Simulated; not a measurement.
Reactions of H₄N₂S₂W (`[NH2][W]([NH2])(=[S])=[S]`).

Isolated molecules relaxed with PBE0-D4/def2-TZVP; ΔE leaves out vibrations. CBS: MP2 limit from def2 TZ/QZ plus the TZ coupled-cluster correction, frozen cores. This one scheme is used for every species. DFT in def2-TZVPP. Elements past krypton have def2 core potentials. For W outer-core shells are correlated without core-valence functions, which leaves a few kJ/mol of doubt a bond. Each species was taken in one conformer, which may not be the lowest.

| reaction | CCSD(T)/CBS(def2) (kJ/mol) |
| --- | --- |
| `[NH2][W]([NH2])(=[S])=[S]` + `CC(=O)C(C)C` → `[CH3][W]([NH2])(=[S])=[S]` + `CC(C)C(N)=O` | 23 |
| `[NH2][W]([NH2])(=[S])=[S]` + `NC(N)(O)[SiH3]` → `[NH2][W]([OH])(=[S])=[S]` + `NC(N)(N)[SiH3]` | ? |
| `[NH2][W]([NH2])(=[S])=[S]` + CH₄ → `[CH3][W]([NH2])(=[S])=[S]` + NH₃ | ? |
| `[NH2][W]([NH2])(=[S])=[S]` + `P[SiH2]CCl` → `[NH2][W](=[S])(=[S])[Cl]` + `NC[SiH2]P` | -39 |
| `[NH2][W]([NH2])(=[S])=[S]` + `C=C(C)[SiH3]` → `[CH3][W]([NH2])(=[S])=[S]` + `C=C(N)[SiH3]` | 86 |
| `[NH2][W]([NH2])(=[S])=[S]` + CH₃OH → `C[O][W]([NH2])(=[S])=[S]` + NH₃ | -39 |
| `[NH2][W]([NH2])(=[S])=[S]` + HCl → `[NH2][W](=[S])(=[S])[Cl]` + NH₃ | -62 |
| `[NH2][W]([NH2])(=[S])=[S]` + H₂O → `[NH2][W]([OH])(=[S])=[S]` + NH₃ | -22 |
| `[NH2][W]([NH2])(=[S])=[S]` + `CC(Cl)[SiH2]N` → `[NH2][W](=[S])(=[S])[Cl]` + `CC(N)[SiH2]N` | ? |
| `[NH2][W]([NH2])(=[S])=[S]` + `CO[Si]Cl` → `C[O][W]([NH2])(=[S])=[S]` + `N[Si]Cl` | -1 |

Problem. Fill in the missing values. (Best estimate.)

Solution. The program gave: `[NH2][W]([NH2])(=[S])=[S]` + `NC(N)(O)[SiH3]` → `[NH2][W]([OH])(=[S])=[S]` + `NC(N)(N)[SiH3]`: -18.7 kJ/mol; `[NH2][W]([NH2])(=[S])=[S]` + CH₄ → `[CH3][W]([NH2])(=[S])=[S]` + NH₃: +74.3 kJ/mol; `[NH2][W]([NH2])(=[S])=[S]` + `CC(Cl)[SiH2]N` → `[NH2][W](=[S])(=[S])[Cl]` + `CC(N)[SiH2]N`: -35.3 kJ/mol.

Largest T1 diagnostic: 0.022, for `[NH2][W]([OH])(=[S])=[S]`.

Wall-clock times of runs on species here (2 to 16 atoms): PBE0-D4/def2-TZVPP single point (22 runs), 0.2 to 5.5 s each on 2 to 8 threads, plus one NVIDIA H100 GPU for 2 of the runs; CCSD(T)/def2-TZVPP single point (22 runs), 0.25 s to 12 min each on 2 to 8 threads, plus one NVIDIA H100 GPU for 2 of the runs. They ran on various AMD EPYC, Arm Neoverse and Intel Xeon processors (where recorded). Some hosts and some GPUs were shared, so the times are rough. The program was a development build.
